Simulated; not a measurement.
The numbers below are computed, except where a source is named.
Polarisability of neutral gallium, [Ar] 3d10 4s2 4p1, at imaginary frequency. Code: a radial shooting solver on a logarithmic mesh with Libxc functionals. Model: non-relativistic Kohn-Sham, LB94 model potential, spin-polarised, spherical densities, point nucleus; open shells are filled with parallel spins first. Response by self-consistent Sternheimer equations with the Hartree and adiabatic LDA kernel.

w (hartree)  alpha1(iw) (bohr^3)
0.00266                    42.89
0.0143                     42.66
0.0360                     41.44
0.0697                     38.14
0.118                      32.35
0.186                      25.06
0.280                      17.78
0.413                      11.64
0.605                      7.148
0.892                      4.199
1.35                       2.392
2.12                       1.309
3.59                      0.6530
6.94                      0.2593
17.5                     0.05940

Static values: alpha1 = 42.90 bohr^3 (6.356 angstrom^3; uncoupled 60.83). C6 = 323.8, triple-dipole C9 = 9731 atomic units. One-pole (London) frequency 4 C6 / (3 alpha1^2) = 0.235 hartree, against 0.231 for minus the highest occupied eigenvalue. Recommended static value: 50 bohr^3 (Schwerdtfeger and Nagle, 2023 table).

Run time: the calculation behind this needed 0.9 s of wall time on one thread (processor not recorded).
